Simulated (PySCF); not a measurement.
# Two-component Hartree-Fock for Fr⁶⁰⁺ (francium, charge +60)

Start: [Ar] 3d9; 3d3/2 filled at m_j = -3/2, -1/2, +1/2, +3/2; 3d5/2 filled at m_j = -3/2, -1/2, +1/2, +3/2, +5/2. Calculated with PySCF 2.14 in an uncontracted even-tempered set (15 s from 19 bohr⁻², ratio 2.8; 13 p from 24 bohr⁻², ratio 2.8; 8 d from 24 bohr⁻², ratio 2.8; 3 f from 88 bohr⁻², ratio 3): generalised Hartree-Fock with the X2C-1e Hamiltonian and a Gaussian nucleus; one run each with spin-orbit coupling (SO) switched off, then screened by Boettger's factors.

```csv
spinor shell,electrons,"ε, spin-free (eV)","ε, screened SO (eV)",weight of nominal j (screened SO),"rms radius, screened SO (bohr)"
1s1/2,2,-105548.3,-105494.3,1.000,0.0166
2s1/2,2,-22491.1,-22474.1,1.000,0.0670
2p1/2,2,-19629.3,-21771.0,1.000,0.0564
2p3/2,4,-19629.3,-18834.9,1.000,0.0652
3s1/2,2,-8164.8,-8159.9,1.000,0.168
3p1/2,2,-7334.0,-7857.6,1.000,0.159
3d3/2,4,-6591.9,-6681.9,0.999,0.151
3d5/2,5,-6591.9,-6529.6,0.999,0.155
```

**Question.** Where does 3p3/2 lie, and what is the 3p spin-orbit splitting (screened SO)?

**Answer.** At -7134.8 eV, 722.77 eV above 3p1/2.

```tsv
quantity	spin-free	screened SO
E (hartree)	-21077.43364	-21134.16938
M_J	5/2	5/2
⟨J²⟩	8.750	8.750
⟨L²⟩	6.000	6.128
⟨S²⟩	0.750	0.878
```

Each row is a mean over spinors that exchange with the open shell spreads, by up to 32.527 eV (3p3/2).

Breit and QED terms are absent; they matter most for the inner s and p1/2 levels.

Densities and radii are taken from the X2C orbitals without a picture-change correction, which distorts them close to the nucleus.

Without spin-orbit coupling the j labels of p, d and f shells carry no meaning; the spin-free column gives the mean over the occupied spinors of each nl shell.
